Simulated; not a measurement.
Results of a calculation; reference values are marked as such.
Species: Sg IV. Configuration: [Rn] 5f14 6d3.

Code: a radial shooting solver on a logarithmic mesh with Libxc functionals. Model: scalar-relativistic Kohn-Sham, exchange-only r2SCAN, spin-unpolarised, spherical densities, finite nucleus; meta-GGA in the generalised Kohn-Sham scheme; Fermi nuclear charge, rms radius 5.97 fm (estimated from 0.836 A^(1/3) + 0.57 fm).

Energy parts (hartree):
| part | energy |
|---|---|
| total | -40450.7228 |
| kinetic | 51258.5919 |
| electron-nucleus | -105669.2994 |
| Hartree | 14566.2701 |
| exchange | -606.2853 |

Orbitals (lengths in bohr, moments of r in powers of bohr):
| orbital | occ. | eigenvalue (hartree) | <r^4> |
|---|---|---|---|
| 1s | 2 | -6096.684 | 8.802e-08 |
| 2s | 2 | -1210.854 | 0.00001112 |
| 2p | 6 | -943.8737 | 0.00001217 |
| 3s | 2 | -320.6242 | 0.0003922 |
| 3p | 6 | -248.5543 | 0.0005382 |
| 3d | 10 | -199.3736 | 0.0004282 |
| 4s | 2 | -89.53279 | 0.007421 |
| 4p | 6 | -66.09203 | 0.01133 |
| 4d | 10 | -47.25261 | 0.01386 |
| 4f | 14 | -28.98785 | 0.01327 |
| 5s | 2 | -22.50135 | 0.1156 |
| 5p | 6 | -14.90699 | 0.2019 |
| 5d | 10 | -8.23368 | 0.3672 |
| 6s | 2 | -4.37154 | 2.455 |
| 6p | 6 | -2.49495 | 6.270 |
| 5f | 14 | -2.09094 | 1.411 |
| 6d | 3 | -1.01846 | 32.54 |

The highest occupied level is 6d at -27.714 eV. The density falls to 0.001 e/bohr^3 at r = 3.66 bohr. The electron density at the nucleus is 2.34e+07 e/bohr^3 (large components only). Summed over all electrons, <r^2> = 51.75 bohr^2, which gives a Langevin (diamagnetic) susceptibility term of -41 x 10^-6 cm^3/mol. For comparison, the ionisation energy in NIST's Atomic Spectra Database is 35.5 eV (semi-empirical). In exact Kohn-Sham theory the highest level is minus the ionisation energy, but local and semilocal functionals leave it too shallow, through self-interaction and a potential that decays too fast; potentials with the right tail come closer.

Beside tabulated values, note that spin-unpolarised runs miss the spin-polarisation part of the exchange energy of open shells, and scalar-relativistic runs lack spin-orbit coupling.

The run behind this took 0.22 s of wall time on one thread (processor not recorded).
